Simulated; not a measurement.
A geometry optimisation was started from the structure below. [AlH3]+ (intended: bonds Al1–H2, Al1–H3, Al1–H4), every atom displaced at random, sigma 0.20 A.

```xyz
4

Al     0.0460    -0.3055    -0.0548
H      0.8216    -0.4966     1.0031
H     -0.4388     1.5913     0.0830
H     -0.4288    -0.7892    -1.0313
```
Charge +1, spin multiplicity 2.

Describe the outcome of relaxing it with Hartree-Fock/def2-TZVP, unrestricted.

After 7 energy evaluations the energy has fallen by 55.9 kcal/mol and only two of the intended bonds, Al1–H2 and Al1–H4, are of normal length. Al1–H3 has lengthened (1.96 → 2.25 Å), leaving a nearly linear AlH2+ unit with a loosely held H atom. The end point (C2v): minimum.

Final geometry:
```xyz
4

Al     0.1385    -0.4720    -0.0239
H      0.9850    -0.4341     1.2612
H     -0.4948     1.6869     0.0848
H     -0.6288    -0.7808    -1.3221
```

At the end point <S²> = 0.75. Bonds are judged by distance.
